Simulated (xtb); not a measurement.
Ge(H)3(NCO) (CH₃GeNO), SMILES O=C=[N][GeH3]. All values are semi-empirical tight-binding results from xtb (GFN2-xTB unless named), good for trends rather than for accurate numbers. Geometry: GFN2-xTB.

Optimised geometry:

```xyz
7

Ge     0.0048    -1.1077     0.0000
N     -0.0433     0.6736     0.0000
C     -0.0059     1.8607     0.0000
O      0.0182     3.0162     0.0000
H      1.4478    -1.4911     0.0000
H     -0.7036    -1.5351    -1.2421
H     -0.7036    -1.5351     1.2421
```

For metal compounds this method's bond lengths and energies can be far off.

**Question.** Estimate the properties. (An estimate is asked for; the answer gives what the named calculation found.)

**Answer.** 
```json
{
 "point_group_as_xtb_finds_it": "Cs",
 "orbital_gap": "6.52 eV",
 "zero_point_energy": "21.7 kcal/mol",
 "G − E(el) at 298.15 K (modified RRHO)": "3.0 kcal/mol"
}
```

**Question.** Give the atomic charges and the Wiberg bond orders between heavy atoms. (The exact figures need the calculation; the answer reports its results.)

**Answer.** charges (e) Ge1 0.16, N2 -0.24, C3 0.33, O4 -0.28, H5 0.01, H6 0.01, H7 0.01. Bond orders Ge1–N2 1.01, N2–C3 2.00, N2–O4 0.36, C3–O4 1.90.
